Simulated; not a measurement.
Reactions of C₄H₁₀ClGa (`C[CH](C)[Ga]([CH3])[Cl]`).

Computed with an electronic-structure code on PBE0-D4/def2-TZVP structures; ΔE is electronic, products minus reactants. CBS: MP2 limit from def2 TZ/QZ plus the TZ coupled-cluster correction, frozen cores. This one scheme is used for every species. DFT in def2-TZVPP. Elements past krypton have def2 core potentials. For Ga, Hf, Te outer-core shells are correlated without core-valence functions, which leaves a few kJ/mol of doubt a bond. Scalar relativity is left out up to krypton. Each species was taken in one conformer, which may not be the lowest.

```tsv
reaction	CCSD(T)/CBS(def2) (kJ/mol)
`C[CH](C)[Ga]([CH3])[Cl]` + `[OH][Hf]([OH])([OH])[F]` → `CC(C)[O][Hf]([OH])([OH])[F]` + `[CH3][GaH][Cl]`	?
`C[CH](C)[Ga]([CH3])[Cl]` + `F[Si](F)(S)Cl` → `CS[Si](F)(F)Cl` + `C[CH2][Ga]([CH3])[Cl]`	5
`C[CH](C)[Ga]([CH3])[Cl]` + `C1OC[SiH2]1` → `CC1OC[SiH2]1` + `C[CH2][Ga]([CH3])[Cl]`	?
`C[CH](C)[Ga]([CH3])[Cl]` + `[SiH]Cl` → `[CH3][Ga]([Cl])[Cl]` + `CC(C)[SiH]`	9
`C[CH](C)[Ga]([CH3])[Cl]` + `[CH3][AlH][TeH]` → `C[CH2][AlH][TeH]` + `C[CH2][Ga]([CH3])[Cl]`	11
`C[CH](C)[Ga]([CH3])[Cl]` + `[SiH3]S` → `CC(C)S[SiH3]` + `[CH3][GaH][Cl]`	28
`C[CH](C)[Ga]([CH3])[Cl]` + `OCS` → `CSCO` + `C[CH2][Ga]([CH3])[Cl]`	-15
```

Fill in the missing values. (Best estimate.)

The program gave: `C[CH](C)[Ga]([CH3])[Cl]` + `[OH][Hf]([OH])([OH])[F]` → `CC(C)[O][Hf]([OH])([OH])[F]` + `[CH3][GaH][Cl]`: +45.4 kJ/mol; `C[CH](C)[Ga]([CH3])[Cl]` + `C1OC[SiH2]1` → `CC1OC[SiH2]1` + `C[CH2][Ga]([CH3])[Cl]`: -17.0 kJ/mol.

Largest T1 diagnostic: 0.015, for `[OH][Hf]([OH])([OH])[F]`.

Wall times of runs on species here (3 to 17 atoms): PBE0-D4/def2-TZVPP single point (18 runs), 0.91 to 15 s each on 2 to 4 threads, plus one NVIDIA H100 GPU for 4 of the runs; PBE0-D4/def2-TZVP vibrational analysis (14 runs), 11 s to 3.9 min each on 2 to 4 threads, plus one NVIDIA H100 GPU for 2 of the runs. They ran on various AMD EPYC, Arm Neoverse and Intel Xeon processors (where recorded). Some hosts and some GPUs were shared with other jobs. The program was a development build.
